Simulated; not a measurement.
Ru(C5H4Me)(CO)2(COMe) (C10H10O3Ru), relaxed as a singlet with RKS PBE-D4/def2-SVP, starting from the GFN2-xTB geometry. Force threshold 0.03 eV/Å.

In the def2 sets Ru takes a core potential; there is no spin–orbit coupling. The relaxation made no stability test and no search for a lower SCF solution.

Start:

Cartesian coordinates in Å:
```
Ru -0.3394 -0.3211 0.2266
C 1.9089 0.2127 0.2369
C 2.7631 0.9016 1.2586
C 1.7768 -1.1762 0.0535
C 1.0580 -1.4091 -1.1665
C 0.7938 -0.1567 -1.7547
C 1.2272 0.8523 -0.8542
H 2.3563 1.8764 1.5222
H 3.7646 1.0524 0.8493
H 2.8518 0.3031 2.1632
H 2.2706 -1.9380 0.6427
H 0.9652 -2.3668 -1.6613
H 0.3826 0.0073 -2.7420
H 1.3216 1.9045 -1.0979
C -0.8887 0.9850 1.4104
O -1.1297 1.8078 2.1755
C -1.2014 -1.6517 1.1828
O -1.7460 -2.4674 1.7796
C -2.0907 -0.3026 -0.8334
C -3.2747 0.5669 -0.4707
O -2.0945 -1.0287 -1.7894
H -4.0980 0.3815 -1.1602
H -3.5894 0.3506 0.5500
H -2.9878 1.6164 -0.5211
```

Question: Estimate the energy that the relaxation releases and the steps that it takes.

Answer: 31.8 kJ/mol, in 8 steps; 16 s on 2 threads of AMD EPYC 7R13 on a shared host and a share (18 GiB) of an NVIDIA H100 80GB HBM3. No frequencies were taken in this run, so the end may be a saddle point.

Question: Does the start keep its bonding?

Answer: By distances, no bond broke or formed. The bond that changes most is Ru1–C7, from 2.24 to 2.29 Å (atoms count from 1).

Question: Predict the relaxed structure.

Answer: 
```xyz
24

Ru   -0.3090   -0.3480    0.2137
C     1.9620    0.2168    0.1925
C     2.7055    0.9250    1.2850
C     1.8330   -1.1935    0.0135
C     1.1068   -1.4450   -1.2139
C     0.8025   -0.1809   -1.8038
C     1.2835    0.8438   -0.9283
H     2.2202    1.8835    1.5531
H     3.7426    1.1568    0.9608
H     2.7696    0.3046    2.1994
H     2.2347   -1.9593    0.6891
H     0.8580   -2.4267   -1.6323
H     0.2377   -0.0289   -2.7304
H     1.2145    1.9247   -1.1034
C    -0.8588    0.9494    1.4155
O    -1.1105    1.7843    2.1936
C    -1.1263   -1.6928    1.2106
O    -1.6089   -2.5379    1.8526
C    -2.0869   -0.3152   -0.8916
C    -3.2176    0.6165   -0.4886
O    -2.1844   -1.0412   -1.8618
H    -4.0815    0.4918   -1.1714
H    -3.5222    0.4048    0.5562
H    -2.8645    1.6673   -0.5099
```
Bond lengths: 8 × C–Ru 1.85 to 2.34 Å; 7 × C–C 1.43 to 1.52 Å; 3 × C–O 1.17 to 1.22 Å; 10 × C–H 1.10 to 1.11 Å.
